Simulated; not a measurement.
Reactions of `[SiH3]C#[C][GeH3]`.

Calculated with an electronic-structure code (gas phase, PBE0-D4/def2-TZVP geometries, no zero-point term in ΔE). CCSD(T)/CBS adds triple-zeta CCSD(T) − MP2 to the extrapolated MP2 energy (def2 sets, frozen cores). This one scheme is used for every species. Double bonds are as drawn, so ΔE can hold a change between cis and trans. DFT in def2-TZVPP. Elements past krypton have def2 core potentials. For Cd, Ge outer-core shells are correlated without core-valence functions, which leaves a few kJ/mol of doubt a bond. Scalar relativity is left out up to krypton. One conformer a species, not always the lowest.

| reaction | PBE-D4 (kJ/mol) |
| --- | --- |
| `[SiH3]C#[C][GeH3]` + `[OH][GeH3]` → `[SiH3][O][GeH3]` + `C#[C][GeH3]` | -49 |
| `[SiH3]C#[C][GeH3]` + `CNC` → `C[N](C)[GeH3]` + `C#C[SiH3]` | 22 |
| `[SiH3]C#[C][GeH3]` + `[NH2][Cd][OH]` → `[NH2][Cd][O][SiH3]` + `C#[C][GeH3]` | -55 |
| `[SiH3]C#[C][GeH3]` + `[CH3][GeH2][Cl]` → `[CH3][GeH]([SiH3])[Cl]` + `C#[C][GeH3]` | 11 |
| `[SiH3]C#[C][GeH3]` + `[SiH3]S` → `[SiH3][S][GeH3]` + `C#C[SiH3]` | -36 |
| `[SiH3]C#[C][GeH3]` + `B/C=C/O` → `B/C=C/O[SiH3]` + `C#[C][GeH3]` | -20 |
| `[SiH3]C#[C][GeH3]` + `BN` → `B[NH][GeH3]` + `C#C[SiH3]` | 25 |
| `[SiH3]C#[C][GeH3]` + `[AlH2][Cl]` → `[Cl][AlH][GeH3]` + `C#C[SiH3]` | -23 |
| `[SiH3]C#[C][GeH3]` + `CB(O)F` → `CB(F)O[SiH3]` + `C#[C][GeH3]` | -33 |
| `[SiH3]C#[C][GeH3]` + `F[SiH](F)S` → `F[SiH](F)[S][GeH3]` + `C#C[SiH3]` | -38 |

(1) Give the CCSD(T)/CBS values in the same order. (Estimate.)

Largest T1 diagnostic: 0.016, for `[NH2][Cd][OH]`.

Results:

(1) Computed: -65, 19, -71, 20, -33, -35, 19, -13, -48, -35 kJ/mol.

Wall-clock times of runs on species here (4 to 13 atoms): PBE-D4/def2-TZVPP single point (23 runs), 0.4 to 3.4 s each; PBE0-D4/def2-TZVP vibrational analysis (20 runs), 2.9 s to 3.4 min each. They ran on 2 to 4 threads of various AMD EPYC, Arm Neoverse and Intel Xeon processors (where recorded). Some hosts were shared with other jobs. The program was a development build.
